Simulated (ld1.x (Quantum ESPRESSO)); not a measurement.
# Pseudopotential generation for carbon (C): PAW, PBE, scalar-relativistic.

carbon (C), PAW, made with ld1.x (Quantum ESPRESSO) 7.5 (PBE, scalar-relativistic). Core [He], reference 2s2 2p0 (charge +2). Waves: 2s (bound): rcut 0.85, rcutus 1.20 bohr; 2s channel at -2.6 Ry: rcut 0.85, rcutus 1.20 bohr; 2p (bound, empty): rcut 1.15, rcutus 1.45 bohr; 2p channel at -1.3 Ry: rcut 1.15, rcutus 1.45 bohr; 3d channel at 0.45 Ry: rcut 1.25, rcutus 1.35 bohr; 3d channel at 2.6 Ry: rcut 1.25, rcutus 1.35 bohr. Local part: all-electron potential smoothed inside 1.25 bohr (lloc = -1). Core correction: a·sin(br)/r model core inside 0.60 bohr. Augmentation charge: PSQ, inside the norm-conserving radii.

Calculated quality:

```
Cutoffs needed                            : 8 Ry and 25 Ry (the cutoffs (Ry, on a coarse ladder) from which the occupation-weighted sum of valence levels, in a spherical-Bessel basis at the reference potential, stays within 10 and 1 mRy of its value at 400 Ry) The cutoffs count occupied waves only; the empty 2p level needs 25 Ry at the loose tolerance.
Ghost test                                : no extra level below or beside the all-electron valence levels (s, p, d, f tested) (spherical-Bessel basis up to 400 Ry, 20 bohr box)
Largest excitation error                  : -4.9 meV (all-electron minus pseudo) for 2s0 2p4, out of 7 test configurations
Lowest eigenvalue of the overlap operator : 0.55 (s channel)
Density cutoff estimated by the generator : 365 Ry
```

Generation and tests took about 2.2 s on one core of a shared server CPU.
